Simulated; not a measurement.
Trial structure: CH6Cl2Si2 (intended: SMILES C[Si]([SiH3])(Cl)Cl), every atom displaced at random, sigma 0.20 A.

```xyz
11

C     -1.1876    -0.5258    -0.2470
Si    -0.3407     0.3853    -0.2444
Si     1.7156    -0.1320     0.3407
Cl    -0.6882     2.1950     0.9768
Cl    -0.2012     1.6207    -2.0717
H     -2.6980    -0.4781    -0.1319
H     -1.2264    -1.0641    -0.9099
H     -1.8042    -1.1543     0.8401
H      2.9818     0.9891     0.1569
H      1.8224    -1.1049    -0.5010
H      1.6265    -0.7309     1.7914
```
Charge 0, spin multiplicity 1.

The numbers are results of B3LYP (VWN5)/def2-TZVP, restricted as run, not measurements.

After 15 energy evaluations the energy has fallen by 375.6 kcal/mol and the intended bonds are there. Against the start: Newly counted as bonds: C1–H6 (1.52 → 1.09 Å), C1–H8 (1.40 → 1.09 Å). The end point (Cs): minimum.

Final geometry:
```xyz
11

C     -1.6596    -0.6167    -0.1525
Si    -0.2944     0.6521    -0.1926
Si     1.8527    -0.1367     0.3490
Cl    -0.7764     2.1739     1.1387
Cl    -0.2179     1.4712    -2.1014
H     -2.6136    -0.1558    -0.4156
H     -1.4541    -1.4193    -0.8641
H     -1.7474    -1.0490     0.8467
H      2.8222     0.9800     0.2750
H      2.2460    -1.2022    -0.6055
H      1.8423    -0.6976     1.7224
```

Bonds are judged by distance (1.2 times the sum of covalent radii, 1.32 for bridging hydrogen, 1.5 where pieces are held stiffly; atoms across a flat four-ring of two O, N, S or halogen bridges, and doubly bridged s-block atoms, are not joined).
